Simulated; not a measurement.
## One elementary step

Start structure (C₂H₇NSi, singlet), relaxed at PBE0-D4/def2-TZVP:

```
11
angstrom
H 0.7444 1.9594 -1.1706
C 0.9543 1.0258 -0.6471
C -0.3244 0.3849 -0.2030
Si -0.2257 -1.2623 0.7408
N -1.4257 0.9626 -0.4714
H 1.6018 1.2278 0.2121
H 1.5108 0.3546 -1.3090
H 0.5559 -1.0967 1.9957
H -1.6132 -1.6887 1.0608
H 0.4449 -2.2988 -0.0892
H -2.2234 0.4315 -0.1191
```

The step: C₂H₇NSi (CC(=N)[SiH3]) → C₂H₇NSi (C=C(N)[SiH3]); bonds formed: H1–N5; bonds broken: H1–C2. Basis: def2-TZVPP and def2-QZVPP; cores frozen in the correlated methods. Extrapolation: Hartree–Fock as exp(−7.88 √X), correlation as X^−2.97. Energies below are by CCSD(T) at an estimated basis limit (MP2 extrapolated from triple and quadruple zeta, plus CCSD(T) − MP2 in triple zeta).

What are the electronic barrier and the energy of the step, from the start structure to the end structure? (Judge from chemistry; the value comes from the calculation.)

Computed: Barrier 2.833 eV; step energy 0.029 eV (uphill); reverse barrier, their difference, 2.804 eV. Barrier and step energy count from the start structure, the reverse barrier from the end structure.

The saddle point: One imaginary mode of 1978i cm⁻¹.
| pair | start (Å) | saddle (Å) | end (Å) |
| --- | --- | --- | --- |
| H1–N5 | 2.49 | 1.29 | 1.01 |
| H1–C2 | 1.09 | 1.53 | 2.59 |

Zero-point energy (harmonic, PBE0-D4): ZPE is 2.276 eV at the start and 2.113 eV at the saddle, so the barrier goes from 2.833 to 2.670 eV.

First-order rate constant out of the start structure at 298 K by transition-state theory, with harmonic vibrational free energies alone and no tunnelling: ΔA‡ = 2.683 eV, so k = (kB T/h) exp(−ΔA‡/kB T) ≈ 10^-33 s⁻¹ (an order of magnitude at best: rotation, the number of equivalent paths and anharmonicity are left out).

No T1 diagnostic of these runs exceeds 0.017.

For scale, one of the runs: CCSD(T)/def2-TZVPP, 233 basis functions, launched by `dft run in.yaml --threads 4 --pin off --events-out ev --progress --plain --max-ram 9574MiB`. Hardware: 4 CPU threads of an Arm Neoverse V1, shared host. Wall time 83 s; peak host memory 4.1 GiB.
